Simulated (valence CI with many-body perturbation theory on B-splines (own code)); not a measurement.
# Run record, Cm LXXXIV

Computed by valence CI with perturbative core correlation (CI+MBPT): three valence electrons over a frozen Dirac-Fock core [Ne], radial functions for each j: 11 s, 11 p, 9 d, 7 f, 5 g, 2 h, 1 i, with the one-electron correlation potential Σ1 (screened to all orders), the two-electron term Σ2, the three-electron term Σ3, Breit, model QED; selected single and double excitations, second order for the rest (own B-spline code, finite nucleus).

Command, and the settings that its task file holds:

```sh
python run_cv.py task.json out
```

```
atom Cm  Z=96  mass_number=247  rms_radius_fm=5.8153
core [Ne]
valence 3s2 3p1
avg = 1
basis = L
breit = 1
cap = 40000
capref = 1200
cscale = 1
de = 0.0
dress = 0
eps = 2e-08
h = 0.27
hh = 1
l2 = 3
lcore = 6
maxit = 60
n2 = 5
natural = 1
nlev = 60
nno = [7, 7, 6, 5, 4, 2, 1]
nroot = 26
nsp = [4, 4, 3, 2, 1, 0, 0]
pt2 = 1
qed = 1
rpa = 1
s1 = 1
s2 = 1
s3 = 1
screen = 1
tol = 2e-05
```

It took 78 s on 1 thread of Arm Neoverse V2 (shared host).

Log. The first blocks belong to the next ion, which gives the ionisation energy. Fields: 2J, parity (1 odd), roots, reference size, generating configurations, candidates as configurations/state functions, variational space P, stored matrix elements, Davidson steps; e2 is the range of second-order energies in hartree. The first line gives the box (bohr), its intervals, the orbitals and the steps of their self-consistent field. Window is the range of levels sought, series limit the energy at which the first omitted orbital would enter, core excitation an estimate of the first excitation out of the core, left out the lowest levels not solved, and shifts from estimates the range by which levels moved from their first estimate, all in cm⁻¹.

```
rmax 1.4 intervals 54 orbitals 81 references ['3s2 3p', '3s2 3d', '3s 3p2', '3s 3p 3d', '3p3'] scf 2 t 0.7
2J=0 par=0 roots 2 ref 20 generators 2 cand 362/362 P 372/372 nnz 0 it 0
2J=0 par=0 roots 2 ref 20 generators 4 cand 10/10 P 381/381 nnz 0 it 0
   second order: generators 4 cand 1/1 e2 -0.00000 -0.00000
reference levels 743, estimated 121, window 30243195 1/cm; series limit 81839821, core excitation 113377858
2J=1 par=1 roots 8 ref 59 generators 8 cand 3580/5467 P 3788/5708 nnz 4.4e+06 it 4
2J=1 par=1 roots 8 ref 59 generators 9 cand 1504/2317 P 4446/6790 nnz 6e+06 it 4
   second order: generators 11 cand 1971/3082 e2 -0.00001 -0.00000
2J=1 par=0 roots 9 ref 65 generators 8 cand 3570/5472 P 4068/6231 nnz 5.2e+06 it 4
2J=1 par=0 roots 9 ref 65 generators 12 cand 1255/1805 P 4630/7098 nnz 6.7e+06 it 4
   second order: generators 14 cand 2959/4679 e2 -0.00000 -0.00000
2J=3 par=1 roots 12 ref 93 generators 10 cand 5430/11394 P 3849/7997 nnz 8.5e+06 it 5
2J=3 par=1 roots 12 ref 93 generators 14 cand 2819/5990 P 5403/11596 nnz 1.7e+07 it 5
   second order: generators 16 cand 4003/9295 e2 -0.00001 -0.00000
2J=3 par=0 roots 13 ref 99 generators 9 cand 5428/11362 P 3787/8000 nnz 8.6e+06 it 5
2J=3 par=0 roots 13 ref 99 generators 11 cand 2892/5961 P 5611/12063 nnz 1.9e+07 it 4
   second order: generators 16 cand 2402/5370 e2 -0.00001 -0.00000
2J=5 par=0 roots 12 ref 98 generators 9 cand 5994/14148 P 3477/8000 nnz 8.8e+06 it 5
2J=5 par=0 roots 12 ref 98 generators 13 cand 3709/8745 P 5690/13759 nnz 2.5e+07 it 7
   second order: generators 14 cand 2930/7478 e2 -0.00001 -0.00000
2J=5 par=1 roots 10 ref 87 generators 7 cand 6028/14138 P 3509/7999 nnz 8.7e+06 it 5
2J=5 par=1 roots 10 ref 87 generators 11 cand 3630/8722 P 5368/12962 nnz 2.2e+07 it 5
   second order: generators 12 cand 3243/8263 e2 -0.00001 -0.00000
2J=7 par=1 roots 5 ref 63 generators 4 cand 5697/13865 P 3399/7995 nnz 9e+06 it 4
2J=7 par=1 roots 5 ref 63 generators 7 cand 3415/8432 P 4655/11302 nnz 1.7e+07 it 4
   second order: generators 9 cand 3641/10320 e2 -0.00002 -0.00001
2J=9 par=1 roots 2 ref 33 generators 3 cand 4695/11404 P 2642/5884 nnz 5.1e+06 it 4
2J=9 par=1 roots 2 ref 33 generators 3 cand 3235/8053 P 3479/8083 nnz 9.4e+06 it 4
   second order: generators 4 cand 2398/5854 e2 -0.00002 -0.00001
2J=7 par=0 roots 6 ref 68 generators 5 cand 5664/13817 P 3271/8000 nnz 9.4e+06 it 4
2J=7 par=0 roots 6 ref 68 generators 6 cand 3553/8385 P 4798/11961 nnz 2e+07 it 4
   second order: generators 11 cand 4876/14083 e2 -0.00001 -0.00000
2J=9 par=0 roots 3 ref 41 generators 3 cand 4675/11417 P 2864/6744 nnz 7.6e+06 it 4
2J=9 par=0 roots 3 ref 41 generators 4 cand 3053/7213 P 3659/8710 nnz 1.2e+07 it 4
   second order: generators 6 cand 3702/10279 e2 -0.00001 -0.00000
left out: unestimated 44885405, estimated 32606243, shifts from estimates -25 to 31
operators 0.6
```

The Davidson iterations converged.

The last digits are not significant, and no measured levels were compared; by estimate large intervals hold to a few tenths of a per cent, small ones and those within an open d or f shell to about a per cent.

```
Valence energy                            : -1464.658 hartree
Ionisation energy                         : 12946 eV (NIST: 12950 ± 190 eV (theoretical))
Reference configurations for the orbitals : 3s2 3p, 3s2 3d, 3s 3p2, 3s 3p 3d, 3p3
Radial orbitals                           : 81
Box radius                                : 1.364 bohr
Largest variational space                 : 13759
Lowest levels                             : (3s^2 3p1/2) J=1/2 0.0, (3s 3p1/2^2) J=1/2 261.9, (3s^2 3p3/2) J=3/2 1311.7, (3s 3p1/2 3p3/2) J=3/2 [a] 1528.0, (3s 3p1/2 3p3/2) J=5/2 1554.5, (3s 3p1/2 3p3/2) J=3/2 [b] 1576.7, (3s 3p1/2 3p3/2) J=1/2 1596.9, (3s^2 3d3/2) J=3/2 1645.7, (3s 3p1/2 3d3/2) J=3/2 [a] 1818.0, (3p1/2^2 3p3/2) J=3/2 1844.7, (3s 3p1/2 3d3/2) J=5/2 1847.1, (3s 3p1/2 3d3/2) J=1/2 1887.1, (3s^2 3d5/2) J=5/2 1897.5, (3s 3p1/2 3d3/2) J=3/2 [b] 1904.9 eV
```

Levels are named by their leading jj configuration (3d3/2^4 stands for four electrons in 3d with j = 3/2), which in mixed levels can hold well under half, so a name can repeat and another be missing. Letters in brackets count levels of one name in rising energy.
